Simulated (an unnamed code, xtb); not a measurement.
## Ranking isomers of CH3AuSSi

5 gas-phase structures of CH3AuSSi, found in a search over its isomers (lower ones may exist). Each was relaxed with GFN2-xTB; where two conformers were screened, the lower at r2SCAN-D4/def2-SVP is listed:

A. a singlet given by its coordinates
B. `[Au][Si@H]1CS1`, a singlet
C. a singlet given by its coordinates
D. `S=[SiH][CH2][Au]`, a singlet
E. `C[Si](=S)[Au]`, a singlet

C (Å):

```xyz
7

C    -0.2689   -0.0024    1.2002
Au    1.3881    1.0656    0.4846
S     3.3982    4.0902   -1.6865
Si    2.8210    2.5540   -0.5606
H    -0.1678   -0.2439    2.2544
H    -0.4045   -0.9409    0.6703
H    -1.1924    0.5589    1.0903
```

Close contacts (Å): C1–Au2 2.10, Au2–Si4 2.32, S3–Si4 1.99, C1–H5 1.09, C1–H6 1.09, C1–H7 1.09.

A (Å):

```xyz
7

C    -1.0092   -1.6239    2.1368
Au    2.9035   -0.9251   -0.8507
S     0.0823   -1.9578    0.7187
Si    1.6025   -0.4201    0.9966
H    -1.6916   -2.4648    2.2162
H    -0.4198   -1.5357    3.0452
H    -1.5694   -0.7098    1.9583
```

Close contacts (Å): C1–S3 1.82, Au2–Si4 2.32, S3–Si4 2.18, C1–H5 1.09, C1–H6 1.09, C1–H7 1.09.

Task: Make a reasoned guess at their ranking by r2SCAN-D4/def2-SVP single-point energy.

Result: Calculated order at r2SCAN-D4/def2-SVP: E (0.0), C (15.1), B (22.0), A (22.1), D (31.1) kcal/mol. Less than 1 kcal/mol parts B and A, so the order within that pair means little.

Energies above the lowest of each column, in kcal/mol; the last columns are at PBE0-D3(BJ)/def2-SVP geometries and were run for some of them only (a dash: not run or not comparable):

| structure | GFN2-xTB | r2SCAN-D4/def2-SVP | PBE0-D3(BJ)/def2-SVP | CCSD(T)/def2-TZVP |
| --- | --- | --- | --- | --- |
| E | 0.0 | 0.0 | 0.0 | 0.0 |
| C | 24.3 | 15.1 | 16.2 | 10.7 |
| B | 22.3 | 22.0 | 20.2 | 20.4 |
| A | 26.6 | 22.1 | – | – |
| D | 26.1 | 31.1 | – | – |

Every level run on E puts it lowest or level with the lowest. Flexible structures stand in one conformer each, not always the lowest. Frequencies (PBE0-D3(BJ)/def2-SVP) were run for B, C, E alone. Large T1 diagnostics make some coupled-cluster values less sure. Atoms past krypton carry core potentials in the def2 sets, without spin–orbit terms.

Over these structures GFN2-xTB departs from r2SCAN-D4/def2-SVP by 4.1 kcal/mol on average once a common shift is removed. The r2SCAN-D4/def2-SVP energy: about 2.1 s on a shared host (unnamed code, xtb 6.7.1).

Hardware for the timed runs behind this: 2 threads of Arm Neoverse V1. The machines were shared, and the unnamed code was a development build.
